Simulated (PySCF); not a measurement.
Diatomics of In with the sixth-period p block

PBE0 with double-zeta basis sets in PySCF, for the lowest determinant that a PBE0 search found; no spin–orbit coupling. De refers to high-spin ground-configuration atoms. A positive dipole means M(−)In(+).

```csv
M,basis,state (unpaired electrons),Re (Å),ωe (cm⁻¹),De (eV),μ (D)
Tl,def2-SVP,"triplet (σ ↑, π ↑)",3.094,98.3,1.22,-0.47
Pb,def2-SVP,"quartet (σ ↑, π ↑↑)",2.907,129,1.92,1.27
Bi,def2-SVP,triplet (π ↑↑),3.026,126,1.57,1.62
At,def2-SVP,singlet (closed shell),2.873,153,3.41,3.39
```

The shortest bond is that of InAt (2.873 Å), the longest that of TlIn (3.094 Å). InAt is bound most strongly (3.41 eV) and TlIn least (1.22 eV).

The state changes along the series, so neighbouring rows are not always alike in their bonding.

These are scalar-relativistic numbers at best; spin–orbit coupling would shift them, the dissociation energy most. States were picked by a PBE0 search and need not be the measured ground states.
